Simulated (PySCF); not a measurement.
CH₈ClN₃Si, SMILES NC[Si](N)(N)Cl.

Geometry optimised at B3LYP-D3(BJ)/def2-SVP. This is a generated structure with no PubChem entry under its InChIKey; it may be hypothetical. The values are those of a single conformer.

Two levels are set side by side: PBE/def2-TZVP (PySCF) and M06-2X/def2-TZVP (PySCF). Same geometry, gas phase. Differences are taken from unrounded values.

```
quantity                     M06-2X    PBE  PBE minus M06-2X
---------------------------  ------  -----  ----------------
orbital gap (eV)               9.03   4.88             -4.16
highest occupied level (eV)   -7.89  -5.08              2.81
lowest empty level (eV)        1.14  -0.21             -1.35
dipole moment (D)              2.89   2.74             -0.14
mean polarisability (bohr³)    70.2   74.7               4.4
```

PBE's occupied levels lie high since its potential decays too fast outside the molecule; exact exchange lowers them and widens the gap. PBE's more diffuse valence density responds more strongly to a field. Differences between two approximate levels are no errors against the true value.

Rough cost on one machine, each run with all the roots and properties that it gave: M06-2X against PBE about 4 times.
